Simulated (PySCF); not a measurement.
Ranking problems on computed properties.

Species are written as SMILES; each is one conformer at its optimised geometry, gas phase, non-relativistic unless stated. Electronic properties by PySCF.

The conformers computed, where there is a choice (atom-mapped SMILES and torsion angles):
- `[CH2:1]=[CH:2][P:3]([CH:4]1[CH2:5][CH2:6]1)[C:7]([F:8])([F:9])[F:10]`: C1–C2–P3–C4 -37°, C2–P3–C4–C5 106°, C2–P3–C7–F8 175°
- `[CH2:1]=[C:2]([SiH2:3][O:4][SiH3:5])[S:6][CH3:7]`: C1–C2–Si3–O4 -116°, C2–Si3–O4–Si5 -39°, C1–C2–S6–C7 2°
- `[CH3:1][C:2]#[C:3]/[CH:4]=[CH:5]/[SiH2:6][S:7][CH2:8][CH3:9]`: C4–C5–Si6–S7 2°, C5–Si6–S7–C8 159°, Si6–S7–C8–C9 69°
- `[CH3:1][C:2]#[C:3][P:4]([CH3:5])[CH2:6][C:7]([F:8])([F:9])[F:10]`: C3–P4–C6–C7 -179°, P4–C6–C7–F8 -49°
- `[CH3:1][C:2]1=[CH:3][P:4]1[CH2:5][CH2:6][C:7]([F:8])([F:9])[F:10]`: C3–P4–C5–C6 68°, P4–C5–C6–C7 180°, C5–C6–C7–F8 59°
- `[CH3:1][NH:2][SiH2:3][C:4](=[O:5])[CH2:6][CH2:7][SiH3:8]`: C1–N2–Si3–C4 176°, N2–Si3–C4–O5 -13°, Si3–C4–C6–C7 161°, C4–C6–C7–Si8 41°
- `[SiH3:1][O:2][SiH2:3][NH:4][CH2:5][CH:6]1[CH2:7][CH2:8]1`: Si1–O2–Si3–N4 157°, O2–Si3–N4–C5 179°, Si3–N4–C5–C6 146°, N4–C5–C6–C7 89°
- `[SiH3:1][S:2][SiH2:3]/[CH:4]=[CH:5]\[c:6]1[cH:7][cH:8][cH:9][s:10]1`: Si1–S2–Si3–C4 69°, S2–Si3–C4–C5 169°, C4–C5–C6–C7 7°
- `[CH2:1]=[N:2][SiH2:3][S:4][SiH3:5]`: C1–N2–Si3–S4 -111°, N2–Si3–S4–Si5 -50°

The conformers of `CC1=CP(C(F)(F)F)CC1` and `CC1=CCP(C(F)(F)F)C1` aren't listed.

**Question.** Rank by HOMO energy, highest first (PBE0/pcSseg-1 at GFN2-xTB geometries).
A. `CC#C/C=C/[SiH2]SCC`
B. `CC#CP(C)CC(F)(F)F`
C. `C(P(C1CC1)C(F)(F)F)=C`
D. `C=C([SiH2]O[SiH3])SC`
E. `CC1=CP(C(F)(F)F)CC1`

**Answer.** D (-6.35 eV), A (-6.70 eV), B (-6.88 eV), E (-7.04 eV), C (-7.28 eV).

**Question.** Give the two extremes of that set in hartree.

**Answer.** `C=CP(C1CC1)C(F)(F)F`: -0.267 Eh; `C=C([SiH2]O[SiH3])SC`: -0.234 Eh.

**Question.** Rank by HOMO–LUMO gap, lowest first (PBE0/pcSseg-1 at GFN2-xTB geometries).
A. `CC1=CCP(C(F)(F)F)C1`
B. `[SiH3]S[SiH2]/C=C\c1cccs1`
C. `[SiH3]O[SiH2]NCC1CC1`
D. `C=CP(C1CC1)C(F)(F)F`
E. `C=C([SiH2]O[SiH3])SC`
F. `CC#C/C=C/[SiH2]SCC`
G. `CN[SiH2]C(=O)CC[SiH3]`
H. `CC1=CP1CCC(F)(F)F`

**Answer.** B (4.90 eV), G (5.47 eV), F (5.59 eV), E (5.94 eV), H (6.50 eV), D (6.78 eV), C (7.04 eV), A (7.44 eV).

**Question.** Give the two extremes of that set in kcal/mol.

**Answer.** `[SiH3]S[SiH2]/C=C\c1cccs1`: 113 kcal/mol; `CC1=CCP(C(F)(F)F)C1`: 172 kcal/mol.

**Question.** Rank by dipole moment, lowest first (PBE0/pcSseg-1 at GFN2-xTB geometries).
A. `CC#C/C=C/[SiH2]SCC`
B. `C=N[SiH2]S[SiH3]`
C. `CC#CP(C)CC(F)(F)F`
D. `C=C([SiH2]O[SiH3])SC`
E. `CN[SiH2]C(=O)CC[SiH3]`
F. `[SiH3]O[SiH2]NCC1CC1`

**Answer.** F (0.76 D), A (1.19 D), D (1.80 D), B (2.45 D), E (3.22 D), C (3.73 D).

**Question.** By how much do the two ends of that ranking differ?

**Answer.** By 2.97 D, between `CC#CP(C)CC(F)(F)F` and `[SiH3]O[SiH2]NCC1CC1`.

**Question.** Rank by smallest rotational constant, lowest first (GFN2-xTB).
A. `C=N[SiH2]S[SiH3]`
B. `[SiH3]O[SiH2]NCC1CC1`
C. `CSC(=C)[SiH2]O[SiH3]`
D. `CN[SiH2]C(=O)CC[SiH3]`
E. `C(=C\C#CC)/[SiH2]SCC`
F. `CC#CP(C)CC(F)(F)F`
G. `[SiH3]S[SiH2]/C=C\c1cccs1`

**Answer.** G (0.248 GHz), E (0.331 GHz), B (0.424 GHz), F (0.480 GHz), D (0.538 GHz), C (0.687 GHz), A (1.225 GHz).

Timing: 11 timed runs behind this (PBE0/pcSseg-1 NMR shielding; inputs of 12 to 21 atoms) needed 42 s to 2.7 min of wall time each (median 56 s), on one thread of various Arm Neoverse and Intel Xeon processors (where recorded). Some hosts were shared with other jobs, which can slow a run.
